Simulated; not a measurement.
## Molecular dynamics of CH6Ge

input.yaml

```yaml
crystal:
  periodic: [false, false, false]
  atoms:
    - { symbol: Ge, position_ang: [-1.132645, 0.520297, 0.287861] }
    - { symbol: H, position_ang: [-0.373365, -0.874926, -0.195898] }
    - { symbol: C, position_ang: [0.938304, 0.189717, -0.053384] }
    - { symbol: H, position_ang: [-1.550611, -0.564639, 1.327493] }
    - { symbol: H, position_ang: [-1.800839, 0.065588, -1.046516] }
    - { symbol: H, position_ang: [1.389252, 0.7421, 0.781552] }
    - { symbol: H, position_ang: [1.114, 0.719675, -0.997814] }
    - { symbol: H, position_ang: [1.415904, -0.797811, -0.103293] }
basis:
  gaussian: { orbitals: def2-SVP }
hamiltonian:
  xc: pbe0
md:
  timestep: 0.5
  n_steps: 200
  ensemble: nve
  temperature: 100.0
  initial_velocities: maxwell_boltzmann
  seed: 12020
```

Command:

```bash
$ dft run input.yaml --threads 2 --pin off --max-ram 3072MiB --backend cpu --events-out ev --progress --plain --runs-dir out
```

It starts at the highest image of a converged band. Of that band: Neighbouring images differ by up to 1.4 eV, so the band resolves the path poorly. A vibrational analysis at the climbing image gives one clearly imaginary mode, 1004i cm⁻¹: a first-order saddle point.

Output, in part (one step line in 3, the closing report, with atoms numbered from 0):

```
md step     0: t =     0.00 fs  T =   100.0 K  F+E_penalty+E_count = -57633.50708072 eV  E_kin = 0.077556 eV  conserved = -57633.42952472 eV  (23 SCF iters)
md step     3: t =     1.50 fs  T =    81.3 K  F+E_penalty+E_count = -57633.49232737 eV  E_kin = 0.063023 eV  conserved = -57633.42930419 eV  (22 SCF iters)
md step     6: t =     3.00 fs  T =    56.9 K  F+E_penalty+E_count = -57633.47324887 eV  E_kin = 0.044119 eV  conserved = -57633.42913025 eV  (23 SCF iters)
md step     9: t =     4.50 fs  T =    53.9 K  F+E_penalty+E_count = -57633.47109371 eV  E_kin = 0.041793 eV  conserved = -57633.42930106 eV  (22 SCF iters)
md step    12: t =     6.00 fs  T =    49.5 K  F+E_penalty+E_count = -57633.46773290 eV  E_kin = 0.038400 eV  conserved = -57633.42933245 eV  (23 SCF iters)
md step    15: t =     7.50 fs  T =    41.5 K  F+E_penalty+E_count = -57633.46126866 eV  E_kin = 0.032201 eV  conserved = -57633.42906729 eV  (22 SCF iters)
md step    18: t =     9.00 fs  T =    67.0 K  F+E_penalty+E_count = -57633.48110554 eV  E_kin = 0.051956 eV  conserved = -57633.42914907 eV  (23 SCF iters)
md step    21: t =    10.50 fs  T =   114.0 K  F+E_penalty+E_count = -57633.51779101 eV  E_kin = 0.088379 eV  conserved = -57633.42941207 eV  (24 SCF iters)
md step    24: t =    12.00 fs  T =   145.4 K  F+E_penalty+E_count = -57633.54200975 eV  E_kin = 0.112770 eV  conserved = -57633.42923931 eV  (25 SCF iters)
md step    27: t =    13.50 fs  T =   185.1 K  F+E_penalty+E_count = -57633.57258271 eV  E_kin = 0.143519 eV  conserved = -57633.42906339 eV  (24 SCF iters)
md step    30: t =    15.00 fs  T =   259.6 K  F+E_penalty+E_count = -57633.63057463 eV  E_kin = 0.201326 eV  conserved = -57633.42924816 eV  (25 SCF iters)
md step    33: t =    16.50 fs  T =   345.4 K  F+E_penalty+E_count = -57633.69714790 eV  E_kin = 0.267840 eV  conserved = -57633.42930790 eV  (25 SCF iters)
md step    36: t =    18.00 fs  T =   437.7 K  F+E_penalty+E_count = -57633.76849029 eV  E_kin = 0.339436 eV  conserved = -57633.42905468 eV  (25 SCF iters)
md step    39: t =    19.50 fs  T =   573.9 K  F+E_penalty+E_count = -57633.87422560 eV  E_kin = 0.445083 eV  conserved = -57633.42914252 eV  (24 SCF iters)
md step    42: t =    21.00 fs  T =   744.8 K  F+E_penalty+E_count = -57634.00698026 eV  E_kin = 0.577603 eV  conserved = -57633.42937740 eV  (25 SCF iters)
md step    45: t =    22.50 fs  T =   922.3 K  F+E_penalty+E_count = -57634.14441630 eV  E_kin = 0.715261 eV  conserved = -57633.42915551 eV  (24 SCF iters)
md step    48: t =    24.00 fs  T =  1141.3 K  F+E_penalty+E_count = -57634.31415488 eV  E_kin = 0.885160 eV  conserved = -57633.42899520 eV  (24 SCF iters)
md step    51: t =    25.50 fs  T =  1433.3 K  F+E_penalty+E_count = -57634.54076658 eV  E_kin = 1.111648 eV  conserved = -57633.42911897 eV  (24 SCF iters)
md step    54: t =    27.00 fs  T =  1788.6 K  F+E_penalty+E_count = -57634.81637455 eV  E_kin = 1.387181 eV  conserved = -57633.42919348 eV  (24 SCF iters)
md step    57: t =    28.50 fs  T =  2202.8 K  F+E_penalty+E_count = -57635.13772212 eV  E_kin = 1.708386 eV  conserved = -57633.42933648 eV  (23 SCF iters)
md step    60: t =    30.00 fs  T =  2658.9 K  F+E_penalty+E_count = -57635.49219574 eV  E_kin = 2.062107 eV  conserved = -57633.43008852 eV  (23 SCF iters)
md step    63: t =    31.50 fs  T =  3054.1 K  F+E_penalty+E_count = -57635.79976185 eV  E_kin = 2.368675 eV  conserved = -57633.43108696 eV  (23 SCF iters)
md step    66: t =    33.00 fs  T =  3256.0 K  F+E_penalty+E_count = -57635.95669878 eV  E_kin = 2.525258 eV  conserved = -57633.43144074 eV  (23 SCF iters)
md step    69: t =    34.50 fs  T =  3230.6 K  F+E_penalty+E_count = -57635.93665297 eV  E_kin = 2.505495 eV  conserved = -57633.43115749 eV  (22 SCF iters)
md step    72: t =    36.00 fs  T =  3041.7 K  F+E_penalty+E_count = -57635.78979964 eV  E_kin = 2.358999 eV  conserved = -57633.43080085 eV  (23 SCF iters)
md step    75: t =    37.50 fs  T =  2757.7 K  F+E_penalty+E_count = -57635.56948409 eV  E_kin = 2.138756 eV  conserved = -57633.43072799 eV  (23 SCF iters)
md step    78: t =    39.00 fs  T =  2403.1 K  F+E_penalty+E_count = -57635.29425820 eV  E_kin = 1.863760 eV  conserved = -57633.43049798 eV  (22 SCF iters)
md step    81: t =    40.50 fs  T =  2015.1 K  F+E_penalty+E_count = -57634.99296693 eV  E_kin = 1.562827 eV  conserved = -57633.43014043 eV  (24 SCF iters)
md step    84: t =    42.00 fs  T =  1649.4 K  F+E_penalty+E_count = -57634.70898301 eV  E_kin = 1.279203 eV  conserved = -57633.42977979 eV  (24 SCF iters)
md step    87: t =    43.50 fs  T =  1371.0 K  F+E_penalty+E_count = -57634.49252336 eV  E_kin = 1.063268 eV  conserved = -57633.42925542 eV  (23 SCF iters)
md step    90: t =    45.00 fs  T =  1265.9 K  F+E_penalty+E_count = -57634.41082484 eV  E_kin = 0.981777 eV  conserved = -57633.42904775 eV  (23 SCF iters)
md step    93: t =    46.50 fs  T =  1371.3 K  F+E_penalty+E_count = -57634.49291832 eV  E_kin = 1.063563 eV  conserved = -57633.42935497 eV  (22 SCF iters)
md step    96: t =    48.00 fs  T =  1637.6 K  F+E_penalty+E_count = -57634.69998389 eV  E_kin = 1.270029 eV  conserved = -57633.42995464 eV  (21 SCF iters)
md step    99: t =    49.50 fs  T =  1964.6 K  F+E_penalty+E_count = -57634.95414076 eV  E_kin = 1.523638 eV  conserved = -57633.43050261 eV  (22 SCF iters)
md step   102: t =    51.00 fs  T =  2252.2 K  F+E_penalty+E_count = -57635.17783014 eV  E_kin = 1.746732 eV  conserved = -57633.43109859 eV  (22 SCF iters)
md step   105: t =    52.50 fs  T =  2392.7 K  F+E_penalty+E_count = -57635.28724263 eV  E_kin = 1.855701 eV  conserved = -57633.43154159 eV  (22 SCF iters)
md step   108: t =    54.00 fs  T =  2317.3 K  F+E_penalty+E_count = -57635.22821711 eV  E_kin = 1.797187 eV  conserved = -57633.43103004 eV  (23 SCF iters)
md step   111: t =    55.50 fs  T =  2100.4 K  F+E_penalty+E_count = -57635.05923977 eV  E_kin = 1.628970 eV  conserved = -57633.43026940 eV  (23 SCF iters)
md step   114: t =    57.00 fs  T =  1866.6 K  F+E_penalty+E_count = -57634.87754601 eV  E_kin = 1.447642 eV  conserved = -57633.42990443 eV  (22 SCF iters)
md step   117: t =    58.50 fs  T =  1683.7 K  F+E_penalty+E_count = -57634.73559387 eV  E_kin = 1.305815 eV  conserved = -57633.42977872 eV  (22 SCF iters)
md step   120: t =    60.00 fs  T =  1569.6 K  F+E_penalty+E_count = -57634.64726516 eV  E_kin = 1.217354 eV  conserved = -57633.42991068 eV  (22 SCF iters)
md step   123: t =    61.50 fs  T =  1492.1 K  F+E_penalty+E_count = -57634.58746166 eV  E_kin = 1.157216 eV  conserved = -57633.43024579 eV  (24 SCF iters)
md step   126: t =    63.00 fs  T =  1393.9 K  F+E_penalty+E_count = -57634.51096733 eV  E_kin = 1.081048 eV  conserved = -57633.42991933 eV  (22 SCF iters)
md step   129: t =    64.50 fs  T =  1333.1 K  F+E_penalty+E_count = -57634.46245016 eV  E_kin = 1.033879 eV  conserved = -57633.42857144 eV  (21 SCF iters)
md step   132: t =    66.00 fs  T =  1515.4 K  F+E_penalty+E_count = -57634.60345239 eV  E_kin = 1.175301 eV  conserved = -57633.42815137 eV  (21 SCF iters)
md step   135: t =    67.50 fs  T =  1999.5 K  F+E_penalty+E_count = -57634.98057297 eV  E_kin = 1.550757 eV  conserved = -57633.42981573 eV  (22 SCF iters)
md step   138: t =    69.00 fs  T =  2534.0 K  F+E_penalty+E_count = -57635.39689453 eV  E_kin = 1.965306 eV  conserved = -57633.43158890 eV  (21 SCF iters)
md step   141: t =    70.50 fs  T =  2844.3 K  F+E_penalty+E_count = -57635.63786368 eV  E_kin = 2.205912 eV  conserved = -57633.43195139 eV  (21 SCF iters)
md step   144: t =    72.00 fs  T =  2871.5 K  F+E_penalty+E_count = -57635.65854449 eV  E_kin = 2.227016 eV  conserved = -57633.43152841 eV  (22 SCF iters)
md step   147: t =    73.50 fs  T =  2697.6 K  F+E_penalty+E_count = -57635.52311744 eV  E_kin = 2.092182 eV  conserved = -57633.43093587 eV  (23 SCF iters)
md step   150: t =    75.00 fs  T =  2441.0 K  F+E_penalty+E_count = -57635.32345818 eV  E_kin = 1.893144 eV  conserved = -57633.43031396 eV  (24 SCF iters)
md step   153: t =    76.50 fs  T =  2211.4 K  F+E_penalty+E_count = -57635.14533512 eV  E_kin = 1.715045 eV  conserved = -57633.43029003 eV  (24 SCF iters)
md step   156: t =    78.00 fs  T =  2014.2 K  F+E_penalty+E_count = -57634.99312214 eV  E_kin = 1.562160 eV  conserved = -57633.43096252 eV  (23 SCF iters)
md step   159: t =    79.50 fs  T =  1742.9 K  F+E_penalty+E_count = -57634.78310738 eV  E_kin = 1.351749 eV  conserved = -57633.43135846 eV  (24 SCF iters)
md step   162: t =    81.00 fs  T =  1338.5 K  F+E_penalty+E_count = -57634.46873369 eV  E_kin = 1.038077 eV  conserved = -57633.43065637 eV  (24 SCF iters)
md step   165: t =    82.50 fs  T =   930.1 K  F+E_penalty+E_count = -57634.15048150 eV  E_kin = 0.721371 eV  conserved = -57633.42911019 eV  (24 SCF iters)
md step   168: t =    84.00 fs  T =   777.4 K  F+E_penalty+E_count = -57634.03136812 eV  E_kin = 0.602927 eV  conserved = -57633.42844086 eV  (23 SCF iters)
md step   171: t =    85.50 fs  T =   987.6 K  F+E_penalty+E_count = -57634.19557877 eV  E_kin = 0.765949 eV  conserved = -57633.42963026 eV  (23 SCF iters)
md step   174: t =    87.00 fs  T =  1374.7 K  F+E_penalty+E_count = -57634.49701651 eV  E_kin = 1.066157 eV  conserved = -57633.43085939 eV  (23 SCF iters)
md step   177: t =    88.50 fs  T =  1724.5 K  F+E_penalty+E_count = -57634.76840092 eV  E_kin = 1.337450 eV  conserved = -57633.43095068 eV  (23 SCF iters)
md step   180: t =    90.00 fs  T =  2000.9 K  F+E_penalty+E_count = -57634.98226007 eV  E_kin = 1.551780 eV  conserved = -57633.43047962 eV  (23 SCF iters)
md step   183: t =    91.50 fs  T =  2274.2 K  F+E_penalty+E_count = -57635.19403253 eV  E_kin = 1.763745 eV  conserved = -57633.43028719 eV  (24 SCF iters)
md step   186: t =    93.00 fs  T =  2573.8 K  F+E_penalty+E_count = -57635.42700967 eV  E_kin = 1.996140 eV  conserved = -57633.43086996 eV  (23 SCF iters)
md step   189: t =    94.50 fs  T =  2805.4 K  F+E_penalty+E_count = -57635.60752085 eV  E_kin = 2.175730 eV  conserved = -57633.43179064 eV  (23 SCF iters)
md step   192: t =    96.00 fs  T =  2823.2 K  F+E_penalty+E_count = -57635.62164327 eV  E_kin = 2.189543 eV  conserved = -57633.43210059 eV  (22 SCF iters)
md step   195: t =    97.50 fs  T =  2583.5 K  F+E_penalty+E_count = -57635.43507595 eV  E_kin = 2.003666 eV  conserved = -57633.43140957 eV  (23 SCF iters)
md step   198: t =    99.00 fs  T =  2206.7 K  F+E_penalty+E_count = -57635.14157414 eV  E_kin = 1.711404 eV  conserved = -57633.43016989 eV  (21 SCF iters)
md step   200: t =   100.00 fs  T =  1979.3 K  F+E_penalty+E_count = -57634.96468959 eV  E_kin = 1.535104 eV  conserved = -57633.42958522 eV  (22 SCF iters)
Total energy: -57634.96471413 eV, -2118.0458868619 hartree
Atom 0 at    -1.092743     0.440010     0.255698 Å, force    -0.082503    -3.112314    -1.286999 eV/Å
Atom 1 at    -1.984292    -0.748867    -0.377288 Å, force     0.901570    -0.023618     0.013399 eV/Å
Atom 2 at     0.824840     0.468300     0.072279 Å, force     0.273338    -0.264590    -1.064348 eV/Å
Atom 3 at    -1.123724    -0.154075     1.600917 Å, force    -0.861672     0.723235     1.807740 eV/Å
Atom 4 at    -1.719185     1.329063    -0.708578 Å, force    -0.823175     2.111253    -0.065801 eV/Å
Atom 5 at     1.003871     1.550319     0.340168 Å, force     0.870765    -1.184920    -0.095875 eV/Å
Atom 6 at     1.217057     0.138612    -0.907621 Å, force    -0.266765     1.028630    -0.364913 eV/Å
Atom 7 at     1.277514    -0.359629     0.637996 Å, force    -0.011558     0.722324     1.056796 eV/Å
Dipole moment:     0.138167     0.169100     0.056045 e Å
```

The run went to its last step. The conserved energy stayed within 0.32 meV per atom of its start (net change -0.0075 meV per atom), so the integration is sound. The system heated up, since it started high on the potential surface and ran downhill. A run of 0.1 ps of so small a system gives no equilibrium averages. The orbitals stay closed-shell, which can raise the energy where a bond breaks towards radicals; this wasn't checked here.

The step under study would form Ge1–H2, Ge1–C3 and break H2–C3. These pairs go: Ge1–H2 1.66 → 1.62 Å, Ge1–C3 2.12 → 1.93 Å, H2–C3 1.70 → 3.09 Å. In the last frame they stand as after the step (other bonds may differ from the relaxed reactants and products). It ends as one piece, CH6Ge. Pairs count as bonded within 1.25 times the sum of covalent radii (0.12 Å more for H–H).

Last frame:

```xyz
8
Properties=species:S:1:pos:R:3
Ge -1.093 0.440 0.256
H -1.984 -0.749 -0.377
C 0.825 0.468 0.072
H -1.124 -0.154 1.601
H -1.719 1.329 -0.709
H 1.004 1.550 0.340
H 1.217 0.139 -0.908
H 1.278 -0.360 0.638
```

The run took 3.5 min on 2 threads of Arm Neoverse V2, on a shared host, peak memory 0.14 GiB.
